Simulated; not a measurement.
Group IV nanocrystal family: binding per atom (eV) at several levels, gas phase, relaxed structures. Binding counts from free atoms in the multiplicity of their measured ground term, without zero-point energy. The structures are stationary points that may keep the symmetry of their start.

```csv
species,state,geometry,PBE-D4/def2-SVP,PBE-D4/def2-TZVP,PBE0-D4/def2-TZVP
Ge24H32,singlet,r2SCAN-D4/def2-SVP,2.93,2.93,2.94
Si18H24,singlet,PBE-D4/def2-SVP,3.29,3.29,3.29
C24H30,singlet,PBE-D4/def2-SVP,4.98,4.90,4.84
Ge20H30,singlet,PBE-D4/def2-SVP,2.87,2.87,2.87
C14H20,singlet,PBE-D4/def2-SVP,4.81,4.74,4.69
Si19H28,singlet,PBE-D4/def2-SVP,3.24,3.23,3.24
Ge18H24,singlet,PBE-D4/def2-SVP,2.92,2.92,2.92
```

**Question.** Estimate the column for PBE0-D4/def2-SVP.

**Answer.** Ge24H32 2.94; Si18H24 3.29; C24H30 4.93; Ge20H30 2.88; C14H20 4.76; Si19H28 3.23; Ge18H24 2.92.

Cost: 69 timed runs behind this (inputs of 34 to 56 atoms) took 3.8 s to 1.9 min of wall time each (median 16 s), on one NVIDIA H100 GPU, with 2 to 11 threads of AMD EPYC 7R13. The hosts and some GPUs were shared, and the program was a development build.
